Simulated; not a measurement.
Reactions of C$_{5}$H$_{10}$O$_{2}$ (`CCOC(=O)CC`).

Isolated molecules relaxed with PBE0-D4/def2-TZVP; ΔE leaves out vibrations. CBS: MP2 limit from def2 TZ/QZ plus the TZ coupled-cluster correction, frozen cores. This one scheme is used for every species. DFT in def2-TZVPP. def2 core potentials past Kr. For Sn outer-core shells are correlated without core-valence functions, which leaves a few kJ/mol of doubt a bond. Each species was taken in one conformer, which may not be the lowest.

```json
{"reaction": "`CCOC(=O)CC` + `NCS` → `CCSCN` + `CCC(=O)O`", "CCSD(T)/CBS(def2) (kJ/mol)": "-40"}
{"reaction": "`CCOC(=O)CC` + `CCO` → `CCOCOC(=O)CC` + CH₄", "CCSD(T)/CBS(def2) (kJ/mol)": "?"}
{"reaction": "`CCOC(=O)CC` + H₂ → `CCC(=O)OC` + CH₄", "CCSD(T)/CBS(def2) (kJ/mol)": "-56"}
{"reaction": "`CCOC(=O)CC` → `CCC(=O)O` + `C=C`", "CCSD(T)/CBS(def2) (kJ/mol)": "75"}
{"reaction": "`CCOC(=O)CC` → `CC(=O)OC(C)C`", "CCSD(T)/CBS(def2) (kJ/mol)": "-14"}
{"reaction": "`CCOC(=O)CC` + H₂ → `CCOC=O` + `CC`", "CCSD(T)/CBS(def2) (kJ/mol)": "-29"}
{"reaction": "`CCOC(=O)CC` + NH₃ → `CCC(N)=O` + `CCO`", "CCSD(T)/CBS(def2) (kJ/mol)": "?"}
{"reaction": "`CCOC(=O)CC` + `[OH][SnH3]` → `CC[O][SnH3]` + `CCOC=O`", "CCSD(T)/CBS(def2) (kJ/mol)": "73"}
{"reaction": "`CCOC(=O)CC` + `O[SiH2][SiH](O)F` → `CO[SiH2][SiH](O)F` + `CCC(=O)OC`", "CCSD(T)/CBS(def2) (kJ/mol)": "?"}
{"reaction": "`CCOC(=O)CC` + H₂O → `CCC(=O)O` + `CCO`", "CCSD(T)/CBS(def2) (kJ/mol)": "17"}
```

Q: Fill in the missing values. (An estimate is asked.)

A: The calculation gave: `CCOC(=O)CC` + `CCO` → `CCOCOC(=O)CC` + CH₄: +11.0 kJ/mol; `CCOC(=O)CC` + NH₃ → `CCC(N)=O` + `CCO`: +18.5 kJ/mol; `CCOC(=O)CC` + `O[SiH2][SiH](O)F` → `CO[SiH2][SiH](O)F` + `CCC(=O)OC`: +68.5 kJ/mol.

Largest T1 diagnostic: 0.014, for `CCOC=O`.

Wall times of runs on species here (2 to 21 atoms): PBE0-D4/def2-TZVPP single point (20 runs), 0.05 to 21 s each on 2 to 4 threads, plus one NVIDIA H100 GPU for 4 of the runs; PBE0-D4/def2-TZVP vibrational analysis (14 runs), 0.15 s to 2.9 min each on 2 to 4 threads, plus one NVIDIA H100 GPU for one of the runs. They ran on various AMD EPYC and Arm Neoverse processors (where recorded). Some hosts and some GPUs were shared with other jobs. The program was a development build.
